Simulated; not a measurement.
Relaxation of [W(O)2(OH)2]+ (start shape: seesaw). Method: PBE0/def2-TZVP with def2 ECPs, unrestricted as run.

Input:
```yaml
crystal:
  periodic: [false, false, false]
  atoms:
    - { symbol: W, position_ang: [-0.1925, -0.203, -0.0002] }
    - { symbol: O, position_ang: [-1.04, 1.265, -0.0002] }
    - { symbol: O, position_ang: [1.5027, -0.203, -0.0002] }
    - { symbol: O, position_ang: [-0.1925, -0.203, -1.8651] }
    - { symbol: H, position_ang: [0.0555, -0.2949, -2.7954] }
    - { symbol: O, position_ang: [-0.1925, -0.203, 1.8635] }
    - { symbol: H, position_ang: [0.0592, -0.1583, 2.7975] }
basis:
  gaussian: { orbitals: def2-TZVP }
hamiltonian:
  xc: pbe0
total_charge: 1
magnetization:
  spin_polarized: true
  initial_magnetization: 1
relax:
  f_tol: 0.004
  max_steps: 150
  escape_saddle: false
```

Output:

```
[...]
these checks for a lower state are left out or cut short: starts, cluster_reference, orbital_swaps, neighbouring_geometries, increment
integrals: 0.09 GiB planned
1092 factors; their error is unknown
mean field: 1.05 GiB planned
mean field -10035.97630726 eV, -368.8153266626 hartree, gradient 4.3e-5 eV, S^2 0.792068; 0 other end points of the search recorded, 0 dependent functions left out
the calculation of the forces begins
reference -10035.97633522 eV, -368.8153276903 hartree; 24, 23 occupied and 152, 153 virtual orbitals, 1092 factors
relax step  14: F+E_penalty+E_count = -10035.97630726 eV  Δ(F+E_penalty+E_count) = -1.311e-2 eV  max|allowed force component| = 3.408e-1 eV/Å  Δτ_max = 0.0600 Å  (79 SCF iters, accepted)
these checks for a lower state are left out or cut short: starts, cluster_reference, orbital_swaps, neighbouring_geometries, increment
integrals: 0.09 GiB planned
1092 factors; their error is unknown
mean field: 1.05 GiB planned
mean field evaluation 192: about -10035.9579 eV, gradient 4.7e-5 eV
mean field -10035.95788944 eV, -368.8146498202 hartree, gradient 2.2e-5 eV, S^2 0.774875; 0 other end points of the search recorded, 0 dependent functions left out
the calculation of the forces begins
reference -10035.95791754 eV, -368.8146508529 hartree; 24, 23 occupied and 152, 153 virtual orbitals, 1092 factors
relax step  15: F+E_penalty+E_count = -10035.95788944 eV  Δ(F+E_penalty+E_count) = +1.842e-2 eV  max|allowed force component| = 1.005e0 eV/Å  Δτ_max = 0.0980 Å  (80 SCF iters, rejected (line search))
these checks for a lower state are left out or cut short: starts, cluster_reference, orbital_swaps, neighbouring_geometries, increment
integrals: 0.09 GiB planned
1092 factors; their error is unknown
mean field: 1.05 GiB planned
mean field -10035.98274256 eV, -368.8155631558 hartree, gradient 7.3e-6 eV, S^2 0.786820; 0 other end points of the search recorded, 0 dependent functions left out
the calculation of the forces begins
reference -10035.98277056 eV, -368.8155641845 hartree; 24, 23 occupied and 152, 153 virtual orbitals, 1092 factors
relax step  16: F+E_penalty+E_count = -10035.98274256 eV  Δ(F+E_penalty+E_count) = -6.435e-3 eV  max|allowed force component| = 2.528e-1 eV/Å  Δτ_max = 0.0408 Å  (73 SCF iters, accepted)
these checks for a lower state are left out or cut short: starts, cluster_reference, orbital_swaps, neighbouring_geometries, increment
integrals: 0.09 GiB planned
1092 factors; their error is unknown
mean field: 1.05 GiB planned
mean field -10035.98437218 eV, -368.8156230429 hartree, gradient 1.7e-5 eV, S^2 0.779089; 0 other end points of the search recorded, 0 dependent functions left out
the calculation of the forces begins
reference -10035.98440022 eV, -368.8156240734 hartree; 24, 23 occupied and 152, 153 virtual orbitals, 1092 factors
relax step  17: F+E_penalty+E_count = -10035.98437218 eV  Δ(F+E_penalty+E_count) = -1.630e-3 eV  max|allowed force component| = 5.696e-1 eV/Å  Δτ_max = 0.0489 Å  (69 SCF iters, accepted)
these checks for a lower state are left out or cut short: starts, cluster_reference, orbital_swaps, neighbouring_geometries, increment
integrals: 0.09 GiB planned
1092 factors; their error is unknown
mean field: 1.05 GiB planned
mean field -10035.98688330 eV, -368.8157153251 hartree, gradient 1.3e-5 eV, S^2 0.778718; 0 other end points of the search recorded, 0 dependent functions left out
the calculation of the forces begins
reference -10035.98691133 eV, -368.8157163552 hartree; 24, 23 occupied and 152, 153 virtual orbitals, 1092 factors
relax step  18: F+E_penalty+E_count = -10035.98688330 eV  Δ(F+E_penalty+E_count) = -2.511e-3 eV  max|allowed force component| = 4.885e-1 eV/Å  Δτ_max = 0.0146 Å  (73 SCF iters, accepted)
these checks for a lower state are left out or cut short: starts, cluster_reference, orbital_swaps, neighbouring_geometries, increment
integrals: 0.09 GiB planned
1092 factors; their error is unknown
mean field: 1.05 GiB planned
mean field evaluation 224: about -10035.9911 eV, gradient 1.9e-1 eV
mean field -10035.99130665 eV, -368.8158778802 hartree, gradient 1.7e-5 eV, S^2 0.779750; 0 other end points of the search recorded, 0 dependent functions left out
the calculation of the forces begins
reference -10035.99133465 eV, -368.8158789092 hartree; 24, 23 occupied and 152, 153 virtual orbitals, 1092 factors
relax step  19: F+E_penalty+E_count = -10035.99130665 eV  Δ(F+E_penalty+E_count) = -4.423e-3 eV  max|allowed force component| = 1.656e-1 eV/Å  Δτ_max = 0.0239 Å  (74 SCF iters, accepted)
these checks for a lower state are left out or cut short: starts, cluster_reference, orbital_swaps, neighbouring_geometries, increment
integrals: 0.09 GiB planned
1092 factors; their error is unknown
mean field: 1.05 GiB planned
mean field -10035.99248288 eV, -368.8159211060 hartree, gradient 2.3e-5 eV, S^2 0.778206; 0 other end points of the search recorded, 0 dependent functions left out
the calculation of the forces begins
reference -10035.99251088 eV, -368.8159221348 hartree; 24, 23 occupied and 152, 153 virtual orbitals, 1092 factors
relax step  20: F+E_penalty+E_count = -10035.99248288 eV  Δ(F+E_penalty+E_count) = -1.176e-3 eV  max|allowed force component| = 1.090e-1 eV/Å  Δτ_max = 0.0133 Å  (72 SCF iters, accepted)
these checks for a lower state are left out or cut short: starts, cluster_reference, orbital_swaps, neighbouring_geometries, increment
integrals: 0.09 GiB planned
1092 factors; their error is unknown
mean field: 1.05 GiB planned
mean field -10035.99293197 eV, -368.8159376094 hartree, gradient 1.8e-5 eV, S^2 0.777638; 0 other end points of the search recorded, 0 dependent functions left out
the calculation of the forces begins
reference -10035.99295996 eV, -368.8159386383 hartree; 24, 23 occupied and 152, 153 virtual orbitals, 1092 factors
relax step  21: F+E_penalty+E_count = -10035.99293197 eV  Δ(F+E_penalty+E_count) = -4.491e-4 eV  max|allowed force component| = 1.240e-2 eV/Å  Δτ_max = 0.0136 Å  (72 SCF iters, accepted)
these checks for a lower state are left out or cut short: starts, cluster_reference, orbital_swaps, neighbouring_geometries, increment
integrals: 0.09 GiB planned
1092 factors; their error is unknown
mean field: 1.05 GiB planned
mean field evaluation 256: about -10035.9930 eV, gradient 2.2e-5 eV
mean field -10035.99298694 eV, -368.8159396297 hartree, gradient 2.2e-5 eV, S^2 0.777355; 0 other end points of the search recorded, 0 dependent functions left out
the calculation of the forces begins
reference -10035.99301494 eV, -368.8159406586 hartree; 24, 23 occupied and 152, 153 virtual orbitals, 1092 factors
relax step  22: F+E_penalty+E_count = -10035.99298694 eV  Δ(F+E_penalty+E_count) = -5.497e-5 eV  max|allowed force component| = 9.113e-3 eV/Å  Δτ_max = 0.0059 Å  (70 SCF iters, accepted)
these checks for a lower state are left out or cut short: starts, cluster_reference, orbital_swaps, neighbouring_geometries, increment
integrals: 0.09 GiB planned
1092 factors; their error is unknown
mean field: 1.05 GiB planned
mean field -10035.99299837 eV, -368.8159400497 hartree, gradient 1.6e-5 eV, S^2 0.777267; 0 other end points of the search recorded, 0 dependent functions left out
the calculation of the forces begins
reference -10035.99302637 eV, -368.8159410786 hartree; 24, 23 occupied and 152, 153 virtual orbitals, 1092 factors
relax step  23: F+E_penalty+E_count = -10035.99299837 eV  Δ(F+E_penalty+E_count) = -1.143e-5 eV  max|allowed force component| = 3.076e-3 eV/Å  Δτ_max = 0.0030 Å  (85 SCF iters, accepted)
integrals: 0.09 GiB planned
1092 factors; their error is unknown
mean field: 1.05 GiB planned
mean field evaluation 288: about -10035.9930 eV, gradient 8.0e-3 eV
mean field -10035.99299837 eV, -368.8159400497 hartree, gradient 1.6e-5 eV, S^2 0.777267; 5 other end points of the search recorded, 0 dependent functions left out
the calculation of the forces begins
reference -10035.99302637 eV, -368.8159410786 hartree; 24, 23 occupied and 152, 153 virtual orbitals, 1092 factors
Total energy: -10035.99302637 eV, -368.8159410786 hartree
Atom 0 at     0.176788     0.253196    -0.003639 Å, force     0.001353    -0.002302    -0.000010 eV/Å
Atom 1 at    -0.660667     1.712702    -0.024592 Å, force    -0.000329     0.000075     0.000222 eV/Å
Atom 2 at     1.890342     0.895819    -0.013434 Å, force    -0.001372    -0.000986     0.000112 eV/Å
Atom 3 at    -0.153632    -0.746754    -1.479682 Å, force    -0.000719     0.003076    -0.000610 eV/Å
Atom 4 at    -0.550374    -0.739560    -2.361137 Å, force     0.000975    -0.001597     0.000699 eV/Å
Atom 5 at    -0.152729    -0.703778     1.500820 Å, force    -0.001220     0.003044     0.000204 eV/Å
Atom 6 at    -0.549828    -0.671825     2.381564 Å, force     0.001313    -0.001309    -0.000617 eV/Å
Dipole moment:    -0.352578    -0.403852     0.005857 e Å
```

Vibrations at the relaxed geometry, end of the output:

```
the calculation of the forces begins
reference -10035.99289934 eV, -368.8159364106 hartree; 24, 23 occupied and 152, 153 virtual orbitals, 1092 factors
Total energy: -10035.99303058 eV, -368.8159412334 hartree
Atom 0 at     0.176788     0.253196    -0.003639 Å, force     0.001295    -0.002148     0.000047 eV/Å
Atom 1 at    -0.660667     1.712702    -0.024592 Å, force    -0.000274     0.000035     0.000186 eV/Å
Atom 2 at     1.890342     0.895819    -0.013434 Å, force    -0.001420    -0.001016     0.000103 eV/Å
Atom 3 at    -0.153632    -0.746754    -1.479682 Å, force    -0.000711     0.003038    -0.000651 eV/Å
Atom 4 at    -0.550374    -0.739560    -2.361137 Å, force     0.000986    -0.001587     0.000699 eV/Å
Atom 5 at    -0.152729    -0.703778     1.500820 Å, force    -0.001206     0.002988     0.000235 eV/Å
Atom 6 at    -0.549828    -0.671825     2.381564 Å, force     0.001330    -0.001310    -0.000619 eV/Å
Dipole moment:    -0.352578    -0.403853     0.005857 e Å
Vibrations: 197.27 205.65 225.46 225.50 245.74 351.65 354.82 442.13 460.10 640.31 848.07 854.49 1028.57 3806.45 3818.34 cm⁻¹, zero-point energy 0.849574 eV
```

Outcome: the intended bonds are there, in a shape that is tetrahedral; minimum. Spin–orbit coupling is left out, which matters for heavy atoms. The multiplicity was held at 2; other spin states were not compared, and one may lie lower. <S²> = 0.78. Bonds are judged by distance (1.2 times the sum of covalent radii, 1.32 for bridging hydrogen, 1.5 where pieces are held stiffly; atoms across a flat four-ring of two O, N, S or halogen bridges, and doubly bridged s-block atoms, are not joined).
